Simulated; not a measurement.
Xe2+, 52 electrons, occupied as [Kr] 4d10 5s2 5p3.5 4f0.5 (fractional occupations, a model configuration). Method: scalar-relativistic Kohn-Sham, AM05, spin-unpolarised, spherical densities, point nucleus; computed with a radial shooting solver on a logarithmic mesh with Libxc functionals.

X-ray form factor f0, the Fourier transform of the density (f0(0) = 52):

| sin(theta)/lambda (1/angstrom) | f0 (electrons) |
|---|---|
| 0.05 | 51.175 |
| 0.1 | 49.040 |
| 0.15 | 46.198 |
| 0.2 | 43.134 |
| 0.25 | 40.166 |
| 0.3 | 37.434 |
| 0.4 | 32.707 |
| 0.5 | 28.751 |
| 0.6 | 25.434 |
| 0.8 | 20.608 |
| 1 | 17.575 |
| 1.25 | 14.852 |
| 1.5 | 12.453 |
| 2 | 8.531 |

Cost: the calculation behind this needed 0.17 s (wall time) on one thread (processor not recorded).
